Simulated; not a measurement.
**Reading a saddle point**

A first-order saddle point of C₂H₉NSi, closed shell, PBE0-D4/def2-TZVP, with one imaginary mode of 1551i cm⁻¹:

```json
{"atom": "Si1", "x (Å)": "-0.5290", "y (Å)": "0.2732", "z (Å)": "0.9514"}
{"atom": "N2", "x (Å)": "0.8260", "y (Å)": "0.0724", "z (Å)": "-0.3526"}
{"atom": "C3", "x (Å)": "1.7549", "y (Å)": "-1.0203", "z (Å)": "-0.1829"}
{"atom": "H4", "x (Å)": "0.9217", "y (Å)": "0.9458", "z (Å)": "0.6956"}
{"atom": "H5", "x (Å)": "-0.9274", "y (Å)": "-1.1379", "z (Å)": "1.3017"}
{"atom": "C6", "x (Å)": "-1.9531", "y (Å)": "0.9992", "z (Å)": "-0.0426"}
{"atom": "H7", "x (Å)": "0.6568", "y (Å)": "0.3477", "z (Å)": "-1.3130"}
{"atom": "H8", "x (Å)": "1.3154", "y (Å)": "-1.9838", "z (Å)": "-0.4679"}
{"atom": "H9", "x (Å)": "2.6763", "y (Å)": "-0.8649", "z (Å)": "-0.7488"}
{"atom": "H10", "x (Å)": "2.0169", "y (Å)": "-1.0872", "z (Å)": "0.8799"}
{"atom": "H11", "x (Å)": "-1.6847", "y (Å)": "1.9729", "z (Å)": "-0.4600"}
{"atom": "H12", "x (Å)": "-2.8255", "y (Å)": "1.1501", "z (Å)": "0.5993"}
{"atom": "H13", "x (Å)": "-2.2481", "y (Å)": "0.3329", "z (Å)": "-0.8601"}
```

Program: an electronic-structure code. Basis: def2-TZVPP and def2-QZVPP. Cores are frozen in the correlated methods. Extrapolation: Hartree–Fock as exp(−7.88 √X), correlation as X^−2.97.

**Question.** Which contacts change along the imaginary mode, and what lies on either side? (Judge from chemistry; the calculation decides.)

**Answer.** The calculation gives: The step is C₂H₉NSi (CN[SiH2]C) → CH₄Si ([CH3][SiH]) + CH₅N ([CH3][NH2]) (still joined by a long Si–N bond), with the molecules in contact on both sides. Shortening one way: N2–H4; lengthening the same way: Si1–N2, Si1–H4.
```json
{"pair": "N2–H4", "one side (Å)": "2.58", "saddle (Å)": "1.37", "other side (Å)": "1.02"}
{"pair": "Si1–N2", "one side (Å)": "1.72", "saddle (Å)": "1.89", "other side (Å)": "2.02"}
{"pair": "Si1–H4", "one side (Å)": "1.49", "saddle (Å)": "1.62", "other side (Å)": "2.51"}
```

**Question.** Which side is lower, and how far does the saddle lie above each? (Judge from chemistry; the value comes from the calculation.)

**Answer.** Computed: The side with Si1–N2, Si1–H4 short is lower by 1.643 eV; the saddle lies 3.161 eV above it and 1.518 eV above the other (CCSD(T) at an estimated basis limit (MP2 extrapolated from triple and quadruple zeta, plus CCSD(T) − MP2 in triple zeta); electronic energies).

The T1 diagnostic stays at or below 0.012. The restricted Hartree–Fock reference is unstable towards an unrestricted one at one or more of these structures.

Losses and insertions of silylenes and their heavier kin drive the gas-phase chemistry of silicon and germanium vapour deposition.

Labels in which every atom is bracketed show which atoms are joined, not bond orders.

For scale, one of the runs: CCSD(T)/def2-TZVPP, 261 basis functions, launched by `dft run in.yaml --threads 4 --pin off --events-out ev --progress --plain --max-ram 9574MiB`. The run took 2.2 min on 4 CPU threads of an Arm Neoverse V2 (shared host), with 6.2 GiB of host memory at its peak.
